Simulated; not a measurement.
## Molecular dynamics of HLiO2Zn

The input (input.yaml):

```yaml
crystal:
  periodic: [false, false, false]
  atoms:
    - { symbol: Li, position_ang: [1.18519, -2.424043, 1.617418] }
    - { symbol: O, position_ang: [0.647928, -1.017766, 0.872486] }
    - { symbol: Zn, position_ang: [-0.051574, 0.164505, -0.170639] }
    - { symbol: O, position_ang: [-0.272256, 1.577261, -1.267768] }
    - { symbol: H, position_ang: [-1.120194, 1.522343, -1.723531] }
basis:
  gaussian: { orbitals: def2-SVP }
hamiltonian:
  xc: pbe0
md:
  timestep: 0.25
  n_steps: 100
  ensemble: nvt_langevin
  temperature: 100.0
  initial_velocities: maxwell_boltzmann
  seed: 524809
  friction: 0.02
  temperature_schedule:
    - { n_steps: 25, end_temperature: 100.0 }
    - { n_steps: 75, end_temperature: 200.0 }
scf:
  lower_state_search: "off"
```

Run as:

```bash
$ dft run input.yaml --threads 1 --pin off --max-ram 2048MiB --backend cpu --events-out ev --progress --plain --runs-dir out
```

It goes on from the last frame of an earlier run, with new velocities.

Output, in part (one step line in 2, the closing report, with atoms numbered from 0):

```
md step     0: t =     0.00 fs  T =    80.0 K (target 100.0 K)  F+E_penalty+E_count = -52714.03721437 eV  E_kin = 0.051704 eV  (16 SCF iters)
md step     2: t =     0.50 fs  T =    87.9 K (target 100.0 K)  F+E_penalty+E_count = -52714.03774615 eV  E_kin = 0.056826 eV  (15 SCF iters)
md step     4: t =     1.00 fs  T =    87.0 K (target 100.0 K)  F+E_penalty+E_count = -52714.03826814 eV  E_kin = 0.056240 eV  (15 SCF iters)
md step     6: t =     1.50 fs  T =    94.7 K (target 100.0 K)  F+E_penalty+E_count = -52714.03991400 eV  E_kin = 0.061232 eV  (15 SCF iters)
md step     8: t =     2.00 fs  T =    91.9 K (target 100.0 K)  F+E_penalty+E_count = -52714.04199147 eV  E_kin = 0.059387 eV  (15 SCF iters)
md step    10: t =     2.50 fs  T =    93.2 K (target 100.0 K)  F+E_penalty+E_count = -52714.04540533 eV  E_kin = 0.060205 eV  (14 SCF iters)
md step    12: t =     3.00 fs  T =    95.9 K (target 100.0 K)  F+E_penalty+E_count = -52714.05094245 eV  E_kin = 0.062005 eV  (14 SCF iters)
md step    14: t =     3.50 fs  T =   118.3 K (target 100.0 K)  F+E_penalty+E_count = -52714.05793830 eV  E_kin = 0.076459 eV  (15 SCF iters)
md step    16: t =     4.00 fs  T =   123.9 K (target 100.0 K)  F+E_penalty+E_count = -52714.06528944 eV  E_kin = 0.080055 eV  (15 SCF iters)
md step    18: t =     4.50 fs  T =   138.7 K (target 100.0 K)  F+E_penalty+E_count = -52714.07208856 eV  E_kin = 0.089636 eV  (15 SCF iters)
md step    20: t =     5.00 fs  T =   153.1 K (target 100.0 K)  F+E_penalty+E_count = -52714.07818150 eV  E_kin = 0.098952 eV  (15 SCF iters)
md step    22: t =     5.50 fs  T =   158.7 K (target 100.0 K)  F+E_penalty+E_count = -52714.08352175 eV  E_kin = 0.102599 eV  (15 SCF iters)
md step    24: t =     6.00 fs  T =   168.7 K (target 100.0 K)  F+E_penalty+E_count = -52714.08817356 eV  E_kin = 0.109019 eV  (15 SCF iters)
md step    26: t =     6.50 fs  T =   171.6 K (target 100.7 K)  F+E_penalty+E_count = -52714.09268168 eV  E_kin = 0.110879 eV  (15 SCF iters)
md step    28: t =     7.00 fs  T =   184.1 K (target 103.3 K)  F+E_penalty+E_count = -52714.09763540 eV  E_kin = 0.118965 eV  (14 SCF iters)
md step    30: t =     7.50 fs  T =   191.8 K (target 106.0 K)  F+E_penalty+E_count = -52714.10373499 eV  E_kin = 0.123940 eV  (15 SCF iters)
md step    32: t =     8.00 fs  T =   184.7 K (target 108.7 K)  F+E_penalty+E_count = -52714.10976619 eV  E_kin = 0.119380 eV  (15 SCF iters)
md step    34: t =     8.50 fs  T =   176.4 K (target 111.3 K)  F+E_penalty+E_count = -52714.11484867 eV  E_kin = 0.114003 eV  (15 SCF iters)
md step    36: t =     9.00 fs  T =   189.7 K (target 114.0 K)  F+E_penalty+E_count = -52714.11805553 eV  E_kin = 0.122573 eV  (15 SCF iters)
md step    38: t =     9.50 fs  T =   207.9 K (target 116.7 K)  F+E_penalty+E_count = -52714.11932002 eV  E_kin = 0.134390 eV  (15 SCF iters)
md step    40: t =    10.00 fs  T =   197.5 K (target 119.3 K)  F+E_penalty+E_count = -52714.11791971 eV  E_kin = 0.127676 eV  (15 SCF iters)
md step    42: t =    10.50 fs  T =   193.9 K (target 122.0 K)  F+E_penalty+E_count = -52714.11421214 eV  E_kin = 0.125303 eV  (15 SCF iters)
md step    44: t =    11.00 fs  T =   195.6 K (target 124.7 K)  F+E_penalty+E_count = -52714.11008612 eV  E_kin = 0.126448 eV  (15 SCF iters)
md step    46: t =    11.50 fs  T =   188.4 K (target 127.3 K)  F+E_penalty+E_count = -52714.10684928 eV  E_kin = 0.121758 eV  (14 SCF iters)
md step    48: t =    12.00 fs  T =   193.4 K (target 130.0 K)  F+E_penalty+E_count = -52714.10583785 eV  E_kin = 0.125021 eV  (15 SCF iters)
md step    50: t =    12.50 fs  T =   198.1 K (target 132.7 K)  F+E_penalty+E_count = -52714.10590879 eV  E_kin = 0.128021 eV  (15 SCF iters)
md step    52: t =    13.00 fs  T =   177.8 K (target 135.3 K)  F+E_penalty+E_count = -52714.10476026 eV  E_kin = 0.114935 eV  (15 SCF iters)
md step    54: t =    13.50 fs  T =   154.7 K (target 138.0 K)  F+E_penalty+E_count = -52714.10086980 eV  E_kin = 0.099982 eV  (15 SCF iters)
md step    56: t =    14.00 fs  T =   143.2 K (target 140.7 K)  F+E_penalty+E_count = -52714.09329604 eV  E_kin = 0.092526 eV  (15 SCF iters)
md step    58: t =    14.50 fs  T =   112.7 K (target 143.3 K)  F+E_penalty+E_count = -52714.08252807 eV  E_kin = 0.072866 eV  (15 SCF iters)
md step    60: t =    15.00 fs  T =   102.3 K (target 146.0 K)  F+E_penalty+E_count = -52714.07360717 eV  E_kin = 0.066148 eV  (15 SCF iters)
md step    62: t =    15.50 fs  T =   103.4 K (target 148.7 K)  F+E_penalty+E_count = -52714.06966363 eV  E_kin = 0.066859 eV  (15 SCF iters)
md step    64: t =    16.00 fs  T =   106.0 K (target 151.3 K)  F+E_penalty+E_count = -52714.06957882 eV  E_kin = 0.068506 eV  (15 SCF iters)
md step    66: t =    16.50 fs  T =   107.1 K (target 154.0 K)  F+E_penalty+E_count = -52714.07208609 eV  E_kin = 0.069228 eV  (15 SCF iters)
md step    68: t =    17.00 fs  T =   101.6 K (target 156.7 K)  F+E_penalty+E_count = -52714.07468010 eV  E_kin = 0.065666 eV  (15 SCF iters)
md step    70: t =    17.50 fs  T =   105.4 K (target 159.3 K)  F+E_penalty+E_count = -52714.07607058 eV  E_kin = 0.068110 eV  (15 SCF iters)
md step    72: t =    18.00 fs  T =    95.1 K (target 162.0 K)  F+E_penalty+E_count = -52714.07654633 eV  E_kin = 0.061432 eV  (15 SCF iters)
md step    74: t =    18.50 fs  T =   106.4 K (target 164.7 K)  F+E_penalty+E_count = -52714.07755881 eV  E_kin = 0.068745 eV  (15 SCF iters)
md step    76: t =    19.00 fs  T =   119.6 K (target 167.3 K)  F+E_penalty+E_count = -52714.07962375 eV  E_kin = 0.077318 eV  (15 SCF iters)
md step    78: t =    19.50 fs  T =   129.0 K (target 170.0 K)  F+E_penalty+E_count = -52714.08375350 eV  E_kin = 0.083351 eV  (15 SCF iters)
md step    80: t =    20.00 fs  T =   130.2 K (target 172.7 K)  F+E_penalty+E_count = -52714.08837215 eV  E_kin = 0.084166 eV  (15 SCF iters)
md step    82: t =    20.50 fs  T =   139.3 K (target 175.3 K)  F+E_penalty+E_count = -52714.09359189 eV  E_kin = 0.090040 eV  (15 SCF iters)
md step    84: t =    21.00 fs  T =   133.0 K (target 178.0 K)  F+E_penalty+E_count = -52714.09906186 eV  E_kin = 0.085985 eV  (15 SCF iters)
md step    86: t =    21.50 fs  T =   128.5 K (target 180.7 K)  F+E_penalty+E_count = -52714.10380287 eV  E_kin = 0.083055 eV  (15 SCF iters)
md step    88: t =    22.00 fs  T =   115.7 K (target 183.3 K)  F+E_penalty+E_count = -52714.10817414 eV  E_kin = 0.074756 eV  (15 SCF iters)
md step    90: t =    22.50 fs  T =   110.8 K (target 186.0 K)  F+E_penalty+E_count = -52714.11180590 eV  E_kin = 0.071606 eV  (15 SCF iters)
md step    92: t =    23.00 fs  T =   111.5 K (target 188.7 K)  F+E_penalty+E_count = -52714.11498147 eV  E_kin = 0.072036 eV  (15 SCF iters)
md step    94: t =    23.50 fs  T =   126.3 K (target 191.3 K)  F+E_penalty+E_count = -52714.11798853 eV  E_kin = 0.081657 eV  (15 SCF iters)
md step    96: t =    24.00 fs  T =   127.5 K (target 194.0 K)  F+E_penalty+E_count = -52714.12155441 eV  E_kin = 0.082417 eV  (15 SCF iters)
md step    98: t =    24.50 fs  T =   154.9 K (target 196.7 K)  F+E_penalty+E_count = -52714.12508061 eV  E_kin = 0.100135 eV  (14 SCF iters)
md step   100: t =    25.00 fs  T =   162.1 K (target 199.3 K)  F+E_penalty+E_count = -52714.12786285 eV  E_kin = 0.104754 eV  (14 SCF iters)
Total energy: -52714.12791679 eV, -1937.2084700228 hartree
Atom 0 at     1.114111    -2.315156     1.604046 Å, force     0.095073    -0.179699     0.145119 eV/Å
Atom 1 at     0.524485    -1.060864     0.852669 Å, force    -0.034644    -0.217092     0.081781 eV/Å
Atom 2 at    -0.039341     0.163596    -0.206213 Å, force    -0.047891     0.228017    -0.094188 eV/Å
Atom 3 at    -0.348135     1.564262    -1.228021 Å, force     0.150457     0.350452    -0.167530 eV/Å
Atom 4 at    -1.166112     1.701571    -1.705109 Å, force    -0.162996    -0.181677     0.034818 eV/Å
Dipole moment:     0.118213    -1.045619     0.493487 e Å
```

All steps were run. The schedule's set-point averaged 167 K over the second half and the system 126 K, so it lags behind the ramp. A run of 0.025 ps of so small a system gives no equilibrium averages.

The same pairs are bonded in the first frame and the last. Pairs count as bonded within 1.25 times the sum of covalent radii (0.12 Å more for H–H).

Last frame:

```xyz
5
Properties=species:S:1:pos:R:3
Li 1.114 -2.315 1.604
O 0.524 -1.061 0.853
Zn -0.039 0.164 -0.206
O -0.348 1.564 -1.228
H -1.166 1.702 -1.705
```

The run took 2.8 min on 1 thread of Intel(R) Xeon(R) Platinum 8488C (Sapphire Rapids) (shared host), peak memory 0.14 GiB.
